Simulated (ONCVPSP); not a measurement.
# Pu (Z = 94), ONCV: configuration errors across variants

```
Element                 : Pu
Generator               : ONCVPSP 4.0.1
Type                    : optimised norm-conserving Vanderbilt (ONCV)
Functional              : PBE
Relativity              : scalar-relativistic
Frozen core             : [Xe] 4f14 5d10 6s2
Valence charge          : 14
Reference configuration : 5f6 6p6 7s2
Partial waves           : 7s: rc 3.80 bohr, ncon 4, nbas 7, qcut 2 1/bohr, 2 projectors, debl 3.8 Ha; 6p: rc 2.65 bohr, ncon 3, nbas 6, qcut 5.3 1/bohr, 2 projectors, debl 0.4 Ha; d scattering state at 0.45 Ha: rc 3.75 bohr, ncon 3, nbas 7, qcut 2.3 1/bohr, 2 projectors, debl 1.6 Ha; 5f: rc 1.15 bohr, ncon 4, nbas 7, qcut 8.7 1/bohr, 2 projectors, debl 1.2 Ha
Local potential         : polynomial inside 0.95 bohr (lpopt 5, dvloc0 1 Ha)
Core correction         : Teter function, fcfact 5.75, rcfact 1.75
```

In the p channel the program set the typed energies aside and used -0.822, 0.250 Ha. In the d channel the program set the typed energies aside and used -0.048, 1.552 Ha.

All-electron excitation energies from the reference (eV): (1) 5f6 6p6 7s1 6.329; (2) 5f6 6p6 7s0 18.049; (3) 5f5 6p6 6d1 7s2 1.828.

A true bound ghost makes a file unfit for plane-wave use even where its test errors are small: the radial tests pick states by their node count and pass the ghost by.

Errors AE − PS in meV (a dash: test not solved or not reliable):

```tsv
change	(1)	(2)	(3)	bound ghosts	GHOST(+) flags above zero
base	-31	-131	-181	s, p, d	s
d: rc 4.14	-31	-131	-221	s, p, d	s, d
local potential polynomial inside 0.95 bohr (lpopt 5, dvloc0 2 Ha)	-32	-131	-183	s, p, d	s, f
local potential polynomial inside 1.10 bohr (lpopt 5, dvloc0 3 Ha)	–	–	–	s, p	d, f
```

(1) Give the same row for: core correction Teter function, fcfact 5.75, rcfact 1.62.

## Answers

(1) -23, -71, -175; bound ghosts: s, p, d; GHOST(+) flags above zero: s.

Run times: 5 timed runs behind this took 7 to 8.4 s of wall time each (median 8.3 s), on one thread (processor not recorded).
